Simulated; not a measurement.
Isolated molecules relaxed with PBE0-D4/def2-TZVP; ΔE leaves out vibrations. CBS: MP2 limit from def2 TZ/QZ plus the TZ coupled-cluster correction, frozen cores. Functionals use def2-TZVPP. Elements past krypton have def2 core potentials. For Br, Zr outer-core shells are correlated without core-valence functions, which leaves a few kJ/mol of doubt a bond. Scalar relativity is left out up to krypton. Each species was taken in one conformer, which may not be the lowest.

`CO[SiH]1C=N1` + `[F][Zr]([F])([Br])[Br]` → `Br[SiH]1C=N1` + `C[O][Zr]([F])([F])[Br]`  (redistribution)

| level | ΔE (kJ/mol) |
| --- | --- |
| PBE-D4 | 0.6 |
| B2PLYP | 8.9 |

Question: What does CCSD(T)/CBS give? (Estimate.)

Answer: the program gave: +9.0 kJ/mol. The listed levels differ from it by -8.4, -0.1 kJ/mol.

Largest T1 diagnostic among the species: 0.015.

In def2-TZVPP, CCSD(T) changes the Hartree–Fock value by −12.2 kJ/mol (the triples alone add −1.3 kJ/mol) and MP2 changes it by −13.7 kJ/mol. From PBE to PBE0 (25 % exact exchange), in def2-TZVPP and without D4, ΔE moves by +5.3 kJ/mol.

CCSD(T)/CBS has its own doubt, a few kJ/mol and more with outer-core shells, so smaller differences from it don't rank the levels.

Wall times of runs on species here: PBE0-D4/def2-TZVP vibrational analysis (3 runs), 77 s to 3.4 min each. They ran on 2 to 4 threads of Intel Xeon Platinum 8559C or Intel Xeon at 2.5 GHz (where recorded), plus one NVIDIA H100 GPU for one of the runs. Some shared hosts and GPUs; development build.
